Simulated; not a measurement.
Ti(C5H4vinyl)Cl3 (C₇H₇Cl₃Ti). The state is a singlet with charge 0. Geometry PBE-D4/def2-SVP; atoms count from 1.

```xyz
18

Ti   -0.751   -1.148   -0.830
C     0.166    0.552    0.540
C    -0.236    1.928    0.256
C     0.388    2.772   -0.593
C    -0.552   -0.355    1.393
C     0.078   -1.625    1.338
C     1.200   -1.522    0.458
C     1.257   -0.190   -0.031
H    -1.137    2.271    0.792
H     0.014    3.795   -0.749
H     1.276    2.472   -1.173
H    -1.464   -0.109    1.947
H    -0.263   -2.540    1.837
H     1.864   -2.344    0.167
H     1.985    0.193   -0.753
Cl   -2.857   -0.465   -0.653
Cl   -0.898   -3.336   -1.159
Cl   -0.071   -0.349   -2.788
```

The restricted singlet is unstable towards broken spin symmetry in Hartree–Fock (as tested in another run); at PBE0-D4/def2-TZVP this wasn't settled.

Estimate the Mulliken populations from the PBE0/def2-TZVP orbitals of the program.


```
atom  charge (e)  d electrons
 Ti1        0.65         2.41
  C2        0.17            –
  C3       -0.21            –
  C4       -0.23            –
  C5       -0.15            –
  C6       -0.10            –
  C7       -0.08            –
  C8       -0.17            –
  H9        0.13            –
 H10        0.14            –
 H11        0.13            –
 H12        0.16            –
 H13        0.16            –
 H14        0.16            –
 H15        0.16            –
Cl16       -0.31            –
Cl17       -0.30            –
Cl18       -0.31            –
```
Mulliken values and Mayer orders depend strongly on the basis.

And the Mayer bond orders between bonded heavy atoms (over 0.3)?

Ti1–C2 0.32 (2.37 Å); Ti1–C5 0.36 (2.37 Å); Ti1–C6 0.35 (2.37 Å); Ti1–C7 0.34 (2.37 Å); Ti1–C8 0.37 (2.36 Å); Ti1–Cl16 1.14 (2.22 Å); Ti1–Cl17 1.16 (2.22 Å); Ti1–Cl18 1.13 (2.22 Å); C2–C3 1.07 (1.46 Å); C2–C5 1.16 (1.44 Å); C2–C8 1.16 (1.44 Å); C3–C4 1.90 (1.35 Å); C5–C6 1.28 (1.42 Å); C6–C7 1.23 (1.43 Å); C7–C8 1.28 (1.42 Å).
